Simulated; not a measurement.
cis-V(MeOH)2(acac)2 (C12H22O6V). Total charge 0; quartet. Geometry PBE-D4/def2-SVP; atoms count from 1.

Cartesian coordinates in Å:
```
C -1.328 -3.226 -0.418
C -2.361 -0.398 2.569
C -0.172 0.877 -2.547
C 0.567 0.969 -3.863
C -1.276 1.716 -2.296
C -2.041 1.729 -1.100
C -3.230 2.654 -0.972
C 2.304 -1.472 0.938
C 3.188 -2.698 0.988
C 2.790 -0.225 1.410
C 2.050 0.973 1.456
C 2.688 2.240 1.978
O -1.448 -1.864 -0.841
O -0.974 -0.536 2.242
O 0.296 -0.010 -1.719
O -1.791 0.991 -0.075
O 1.125 -1.652 0.453
O 0.812 1.101 1.078
V -0.291 -0.288 0.165
H -0.940 -1.735 -1.673
H -1.776 -3.911 -1.169
H -1.896 -3.324 0.527
H -0.269 -3.495 -0.224
H -0.495 0.280 2.507
H -2.497 -0.300 3.667
H -2.869 -1.324 2.235
H -2.815 0.464 2.039
H 0.098 1.678 -4.570
H 1.615 1.285 -3.677
H 0.624 -0.034 -4.336
H -1.573 2.412 -3.093
H -3.399 3.263 -1.879
H -3.086 3.332 -0.105
H -4.146 2.062 -0.763
H 2.721 -3.472 1.633
H 3.275 -3.140 -0.026
H 4.201 -2.480 1.374
H 3.825 -0.193 1.777
H 3.716 2.081 2.352
H 2.067 2.670 2.791
H 2.712 3.001 1.170
```

Single mean-field runs in def2-TZVP are fitted with def2-universal-jkfit. Another isomer (quartet) lies 0.05 eV lower at PBE0-D4/def2-TZVP; other spin states weren't run for this one.

Q: Estimate the Mulliken populations of the heavy atoms from the PBE0/def2-TZVP orbitals of the program.

A: 
```
atom  charge (e)  spin (α − β)  d electrons
  C1       -0.21          0.00            –
  C2       -0.21          0.00            –
  C3        0.41          0.08            –
  C4       -0.37         -0.01            –
  C5       -0.48         -0.02            –
  C6        0.44          0.09            –
  C7       -0.40         -0.01            –
  C8        0.44          0.09            –
  C9       -0.40         -0.01            –
 C10       -0.48         -0.02            –
 C11        0.41          0.08            –
 C12       -0.37         -0.01            –
 O13       -0.38         -0.02            –
 O14       -0.38         -0.02            –
 O15       -0.50         -0.04            –
 O16       -0.46         -0.06            –
 O17       -0.46         -0.06            –
 O18       -0.50         -0.04            –
 V19        0.64          2.92         3.61
```
Mulliken values depend strongly on the basis.

Q: Where does the spin sit?

A: Summed by element: C 0.27, O -0.24, V 2.92, H 0.05, of 3 unpaired in all. Largest on single atoms: V19 2.92, C8 0.09, C6 0.09.

Q: And the Mayer bond orders between heavy atoms (over 0.3)?

A: O13–V19 0.31 (2.20 Å); O14–V19 0.31 (2.20 Å); O15–V19 0.51 (1.99 Å); O16–V19 0.48 (1.99 Å); O17–V19 0.48 (1.99 Å); O18–V19 0.51 (2.00 Å); C1–O13 0.94 (1.43 Å); C2–O14 0.94 (1.43 Å); C3–C4 0.98 (1.51 Å); C3–C5 1.42 (1.41 Å); C3–O15 1.31 (1.30 Å); C5–C6 1.36 (1.42 Å); C6–C7 0.96 (1.51 Å); C6–O16 1.41 (1.29 Å); C8–C9 0.96 (1.51 Å); C8–C10 1.36 (1.42 Å); C8–O17 1.41 (1.29 Å); C10–C11 1.42 (1.41 Å); C11–C12 0.98 (1.51 Å); C11–O18 1.31 (1.30 Å).
